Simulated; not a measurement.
`C[SiH](C)[SiH2]F` + `[OH][AlH2]` → `C[O][AlH2]` + `C[SiH2][SiH2]F` at 700 K and 1 bar (substitution at a C–Si bond).

Program: an electronic-structure code. Geometries: PBE0-D4/def2-TZVP. ΔE: electronic, gas phase. CCSD(T)/CBS is the MP2 limit (def2-TZVPP, def2-QZVPP) plus CCSD(T) − MP2 in def2-TZVPP, frozen cores. This one scheme is used for every species. Each species was taken in one conformer, which may not be the lowest.

```csv
species,CCSD(T)/CBS energy (Eh),H − E (kJ/mol),S (J/(mol·K))
`C[SiH](C)[SiH2]F`,-759.55313,369.7,542.0
`[OH][AlH2]`,-319.03157,111.2,312.7
`C[O][AlH2]`,-358.26893,201.7,379.3
`C[SiH2][SiH2]F`,-720.27653,274.7,474.1
```

H − E and S are ideal-gas, rigid-rotor, harmonic terms from PBE0-D4/def2-TZVP, for one conformer and one mirror image of each species. 1 Eh = 2625.50 kJ/mol, R = 8.31446 J/(mol·K).

Q: By hand: ΔE, ΔH, ΔS and ΔG.

A: ΔE = (-358.26893) + (-720.27653) − (-759.55313) − (-319.03157) = 0.03924 Eh = 103.0 kJ/mol. Δ(H − E) = 201.7 + 274.7 − 369.7 − 111.2 = -4.5, so ΔH = 98.5 kJ/mol. ΔS = 379.3 + 474.1 − 542.0 − 312.7 = -1.3 J/(mol·K). ΔG = 98.5 − 700 × (-1.3)/1000 = 99.4 kJ/mol.

Q: By hand: the equilibrium constant, and the temperature at which ΔG would vanish if ΔH and ΔS stayed fixed.

A: log₁₀ K = −ΔG/(RT ln 10) = -7.4. ΔH and −TΔS have one sign here, so there is no such temperature. One of them is within its doubt of zero, so this could turn.

The number of gas molecules stays the same, so ΔS is small and ΔH decides. A doubt of 5 kJ/mol in ΔE shifts log₁₀ K by 0.4 here. Other conformers and mirror images would add mixing entropy, several J/(mol·K) or more a flexible species. Modes under 60 cm⁻¹, often nearly free rotors, make the harmonic entropy too high. These are equilibria of isolated gas molecules and say nothing of rates. Largest T1 diagnostic: 0.012 (customary marks: 0.02 for closed shells, 0.045 for open ones).

Wall-clock times of runs on species here (5 to 14 atoms): PBE0-D4/def2-TZVPP single point (4 runs), 0.7 to 7.5 s each on 2 to 4 threads; MP2/def2-QZVPP single point (3 runs), 4.7 to 56 s each on 4 threads; CCSD(T)/def2-QZVPP single point, 30 s on 2 threads; PBE0-D4/def2-TZVP vibrational analysis (4 runs), 22 s to 6.3 min each on 2 to 4 threads. They ran on various AMD EPYC and Arm Neoverse processors (where recorded). Some hosts were shared, so the times are rough. The program was a development build.
